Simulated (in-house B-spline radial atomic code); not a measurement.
Whole-atom quantities along the 107-electron series, configuration [Rn] 5f14 6d5 7s2. Computed with a B-spline radial code for spherical atoms: non-relativistic Hartree-Fock, average of the configuration, point nuclei.

For ions that NIST doesn't list, the configuration is carried over from the isoelectronic series.

This level leaves out relativity, spin-orbit splitting included, which matters for heavy ions.

```csv
ion,Z,E/Z² (Eh),Σ<r²> (bohr²),n(0)/Z³ (bohr⁻³),Lamb diamagnetic shielding (ppm),repulsion over attraction
Bh,107,-3.2085,99.487,0.72533,14456.6,0.15694
Hs+,108,-3.2196,82.197,0.72556,14633.3,0.15642
Mt2+,109,?,?,?,?,?
Ds3+,110,-3.2415,64.733,0.72602,14984.6,0.15524
Rg4+,111,-3.2523,59.14,0.72625,15159.7,0.15461
Cn5+,112,?,?,?,?,?
Fl7+,114,-3.2839,47.534,0.72692,15683.3,0.15258
Mc8+,115,-3.2942,44.689,0.72713,15857.5,0.15188
Lv9+,116,-3.3044,42.177,0.72735,16031.4,0.15117
Ts10+,117,?,?,?,?,?
Og11+,118,-3.3245,37.915,0.72777,16379,0.14972
```

(1) Fill in the row of Mt2+.

(2) Fill in the row of Cn5+.

(3) Fill in the row of Ts10+.

(4) With what power of Z does the column «Σ<r²> (bohr²)» change over this range?

Answers

(1) E/Z² (Eh): -3.2306; Σ<r²> (bohr²): 71.977; n(0)/Z³ (bohr⁻³): 0.7258; Lamb diamagnetic shielding (ppm): 14809.2; repulsion over attraction: 0.15585.

(2) E/Z² (Eh): -3.2629; Σ<r²> (bohr²): 54.601; n(0)/Z³ (bohr⁻³): 0.72648; Lamb diamagnetic shielding (ppm): 15334.5; repulsion over attraction: 0.15395.

(3) E/Z² (Eh): -3.3145; Σ<r²> (bohr²): 39.934; n(0)/Z³ (bohr⁻³): 0.72756; Lamb diamagnetic shielding (ppm): 16205.3; repulsion over attraction: 0.15045.

(4) A fit of the logarithm of its size against log Z from Z = 107 to 118 has slope -9.21. Unscreened non-relativistic hydrogenic orbitals would give -2.

Cost: 11 timed runs behind this took 0.11 to 0.18 s of wall time each (median 0.14 s), on one thread (processor not recorded).
